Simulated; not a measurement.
Species: Lr. Configuration: [Rn] 5f14 7s2 7p1 (the NIST ground configuration).

Method: scalar-relativistic Kohn-Sham, LDA (Slater exchange, Perdew-Wang correlation), spin-polarised, spherical densities, finite nucleus; open shells are filled with parallel spins first (spin-orbit coupling, left out, can overturn this in heavy ions); Fermi nuclear charge, rms radius 5.95 fm (estimated from 0.836 A^(1/3) + 0.57 fm); hard spherical wall at 7 bohr; computed with a radial shooting solver on a logarithmic mesh with Libxc functionals.

Energy parts (eV):
part                       energy
total                 -1019722.76
kinetic                1267074.33
electron-nucleus      -2644600.14
Hartree                 373160.86
exchange-correlation    -15357.81

Orbitals (lengths in bohr, moments of r in powers of bohr; r(90%) holds 90 % of the orbital's charge):
orbital,occ.,eigenvalue (eV),<r>,r(90%),<r^2>,<1/r>
1s up,1,-153638.7,0.01143,0.0215,0.0001871,152.9
1s down,1,-153638.7,0.01143,0.0215,0.0001871,152.9
2s up,1,-30064.17,0.04793,0.0754,0.002751,36.12
2s down,1,-30064.16,0.04793,0.0754,0.002751,36.12
2p up,3,-23826.18,0.04634,0.0761,0.002642,27.98
2p down,3,-23826.18,0.04634,0.0761,0.002642,27.98
3s up,1,-7854.469,0.1242,0.183,0.01770,13.13
3s down,1,-7854.467,0.1242,0.183,0.01770,13.13
3p up,3,-6165.625,0.1312,0.196,0.02001,10.89
3p down,3,-6165.623,0.1312,0.196,0.02001,10.89
3d up,5,-4948.716,0.1202,0.186,0.01686,9.951
3d down,5,-4948.714,0.1202,0.186,0.01686,9.951
4s up,1,-2126.621,0.2660,0.380,0.07986,5.760
4s down,1,-2126.617,0.2660,0.380,0.07986,5.760
4p up,3,-1577.671,0.2919,0.421,0.09671,4.886
4p down,3,-1577.667,0.2919,0.421,0.09671,4.886
4d up,5,-1114.197,0.3014,0.444,0.1043,4.400
4d down,5,-1114.192,0.3014,0.444,0.1043,4.400
4f up,7,-654.2712,0.2898,0.443,0.09727,4.059
4f down,7,-654.2670,0.2898,0.443,0.09727,4.059
5s up,1,-498.7308,0.5349,0.753,0.3200,2.691
5s down,1,-498.7235,0.5349,0.753,0.3200,2.691
5p up,3,-320.3168,0.6101,0.866,0.4179,2.263
5p down,3,-320.3095,0.6101,0.866,0.4179,2.263
5d up,5,-159.0431,0.7019,1.02,0.5596,1.905
5d down,5,-159.0327,0.7019,1.02,0.5595,1.905
6s up,1,-71.9685,1.172,1.67,1.537,1.138
6s down,1,-71.9345,1.172,1.67,1.537,1.138
6p up,3,-31.0939,1.506,2.19,2.564,0.8596
6p down,3,-31.0441,1.505,2.19,2.557,0.8603
5f up,7,-12.9180,0.9924,1.58,1.204,1.346
5f down,7,-12.8926,0.9914,1.58,1.201,1.346
7s up,1,-5.7096,3.205,4.60,11.37,0.3842
7s down,1,-5.2729,3.179,4.58,11.20,0.3886
6d up,0,-1.9503,2.719,4.27,8.598,0.4664
6d down,0,-1.6539,2.672,4.19,8.308,0.4749
7p up,1,-0.1086,3.944,5.35,16.81,0.3046
7p down,0,0.4440,3.939,5.35,16.78,0.3054
6f up,0,7.9547,4.402,5.70,20.46,0.2543
6f down,0,8.5087,4.407,5.71,20.51,0.2541

The highest occupied level is 7p up at -0.109 eV. The configuration is held as typed, so some empty levels lie below it. Summed over all electrons, <r^2> = 86.90 bohr^2, which gives a Langevin (diamagnetic) susceptibility term of -68.8 x 10^-6 cm^3/mol. Spin moment in Bohr magnetons: 1.

The calculation behind this took 0.38 s (wall time) on one thread (processor not recorded).
